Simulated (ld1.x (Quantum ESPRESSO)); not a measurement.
U (Z = 92) TM: all-electron and pseudo phase curves

ld1.x (Quantum ESPRESSO) 7.5 input, shortened:

```
&input
   title='U', zed=92., rel=1, dft='PW91', iswitch=3,
   config='[Rn] 5f3 6d0 7s0 7p0'
 /
 &inputp
   pseudotype=2, tm=.true., lloc=-1, rcloc=3.45,
   nlcc=.false.
 /
4
6S  1  0   2.00   0.00  2.55  2.55  0.0
6P  2  1   6.00   0.00  1.75  1.75  0.0
6D  3  2   0.00   0.00  3.60  3.60  0.0
5F  4  3   3.00   0.00  1.25  1.25  0.0
 &test
   configts(1)='5f3 6s2 6p6 6d0 7s0 7p0'
 /
```

The phase is arctan(r·u′/u) with u = r·R(r), unwrapped; energies in Ry, scanned from -7 to 5 Ry. A pole is an energy at which the radial function vanishes at the test radius. The pseudo phase is shifted by a multiple of π to meet the all-electron one at the reference energy, and phase errors are pseudo minus all-electron; the curves can meet again beyond the range given. Levels narrower than the energy grid can be missing from the lists of poles. n/a: not evaluated, since a narrow level or a reset projector energy made the automatic matching unsafe.

Q: For each channel, where are the poles, and over which energies does the pseudopotential scatter like the atom?

A:

```json
{"channel": "s", "radius (bohr)": "3.89", "reference energy (Ry)": "-5.19", "poles, all-electron": "-0.89, 3.46", "poles, pseudo": "0.23", "unbroken range about the reference energy with phases within 0.05 rad": "n/a", "phase error 1 Ry above the reference energy (rad)": "n/a"}
{"channel": "p", "radius (bohr)": "3.89", "reference energy (Ry)": "-3.35", "poles, all-electron": "-3.32, 0.17, 4.88", "poles, pseudo": "-3.32, 1.07", "unbroken range about the reference energy with phases within 0.05 rad": "below -1.9", "phase error 1 Ry above the reference energy (rad)": "+0.013"}
{"channel": "d", "radius (bohr)": "3.89", "reference energy (Ry)": "-1.64", "poles, all-electron": "-1.41, 1.87", "poles, pseudo": "-1.41, 2.67", "unbroken range about the reference energy with phases within 0.05 rad": "below -0.5", "phase error 1 Ry above the reference energy (rad)": "+0.035"}
{"channel": "f", "radius (bohr)": "3.89", "reference energy (Ry)": "-1.90", "poles, all-electron": "-1.88, 0.66, 4.42", "poles, pseudo": "-1.88, 1.79", "unbroken range about the reference energy with phases within 0.05 rad": "below -1.2", "phase error 1 Ry above the reference energy (rad)": "+0.123"}
```

Phases in the p channel:

```tsv
E (Ry)	all-electron	pseudo
-7.00	1.458	1.458
-6.74	1.455	1.456
-6.48	1.452	1.452
-6.22	1.449	1.449
-5.96	1.445	1.445
-5.70	1.441	1.441
-5.44	1.436	1.436
-5.18	1.431	1.431
-4.92	1.424	1.425
-4.66	1.417	1.418
-4.40	1.409	1.409
-4.14	1.398	1.399
-3.88	1.383	1.384
-3.62	1.352	1.354
-3.36	-1.156	-1.156
-3.10	-1.745	-1.742
-2.84	-1.782	-1.777
-2.58	-1.815	-1.806
-2.32	-1.856	-1.841
-2.06	-1.916	-1.889
-1.80	-2.020	-1.961
-1.54	-2.243	-2.086
-1.28	-2.886	-2.349
-1.02	-3.942	-3.000
-0.76	-4.376	-3.874
-0.50	-4.543	-4.285
-0.24	-4.630	-4.461
0.02	-4.687	-4.555
0.28	-4.730	-4.613
0.54	-4.767	-4.654
0.80	-4.804	-4.686
1.06	-4.845	-4.711
1.32	-4.897	-4.734
1.58	-4.977	-4.754
1.84	-5.127	-4.775
2.10	-5.530	-4.796
2.36	-6.664	-4.819
2.62	-7.352	-4.847
2.88	-7.568	-4.882
3.14	-7.666	-4.931
3.40	-7.723	-5.006
3.66	-7.760	-5.142
3.92	-7.788	-5.457
4.18	-7.810	-6.299
4.44	-7.828	-7.139
4.70	-7.844	-7.452
4.96	-7.858	-7.587
```

Run time: the calculation behind this needed 6.7 s of wall time on one thread (processor not recorded).
